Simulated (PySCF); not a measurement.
Compound: C3H7S3Si (doublet state).
Structure used (GFN2-xTB), in Å, numbered top down from 1:
```
atom  x, y, z in Å
Si1    2.6083   -0.7065    0.2800
S2     1.7858    1.1948    0.8443
C3     0.0489    0.6762    0.8349
C4    -0.6394    1.0761   -0.4484
S5    -2.2601    0.2333   -0.5392
C6    -1.8999   -1.0177    0.7376
S7    -0.0942   -1.1498    0.9748
H8     2.4033   -0.9713   -1.1365
H9     3.9880   -0.6763    0.7250
H10   -0.4404    1.1250    1.7027
H11   -0.0499    0.7682   -1.3145
H12   -0.8118    2.1506   -0.4912
H13   -2.3609   -0.7219    1.6788
H14   -2.2782   -1.9813    0.4096
```

The hyperfine couplings belong to this conformer and change with its torsions.

The species is `[SiH2]S[C@H]1CSCS1` [radical].

Method: PySCF, UKS B3LYP, pcH-1 on C H S Si, non-relativistic, mean-field spin-orbit, GIAO. Isolated species at its GFN2-xTB geometry (one conformer only). A GFN2-xTB geometry isn't a minimum of the functional, and hyperfine couplings can be far from their values at a DFT geometry, by a factor of two or more for some ions and for spin on atoms past the first row. Stability of the SCF solution: not tested.

Q: Predict the first-order ENDOR lines of H8/H9, H13, H11, H12, H10 and H14 under fast tumbling at B = 336.7 mT (X band).

A: ν± = |νn ± a/2|, one line for each electron-spin manifold; νn = |g_N| × 7.62259 MHz/T × B.

| nuclei | isotope | g_N | νn (MHz) | a_iso (MHz) | lower line (MHz) | upper line (MHz) |
| --- | --- | --- | --- | --- | --- | --- |
| H8/H9 | 1H | 5.5857 | 14.34 | 51.13 | 11.23 | 39.90 |
| H13 | 1H | 5.5857 | 14.34 | 10.23 | 9.22 | 19.45 |
| H11 | 1H | 5.5857 | 14.34 | 2.07 | 13.30 | 15.37 |
| H12 | 1H | 5.5857 | 14.34 | 1.80 | 13.44 | 15.23 |
| H10 | 1H | 5.5857 | 14.34 | -1.61 | 13.53 | 15.14 |
| H14 | 1H | 5.5857 | 14.34 | 1.18 | 13.75 | 14.92 |

Q: Which pairs are centred on the nuclear Larmor frequency, and which on half the coupling?

A: Centred on νn, since |a| < 2νn: H13, H11, H12, H10 and H14. Centred on |a|/2 and split by 2νn: H8/H9.

Class means assume fast exchange of nuclei equivalent by connectivity; if that motion is slow, each nucleus keeps its own coupling. The 1H value of +51.1 MHz is a mean of couplings from 37.6 to 64.7 MHz in this one geometry, not an average over conformers.

The Mulliken spin populations are largest on Si1 (+0.77), S2 (+0.07) and S7 (+0.06). No atom but Si1 exceeds +0.15. The angles at Si1 add up to 332.6°, so it is pyramidal.

The PySCF run behind this (14 atoms in its input) took 2.1 min of wall time on one thread of Arm Neoverse V2, with a peak memory of 0.99 GiB. The host was shared with other jobs.
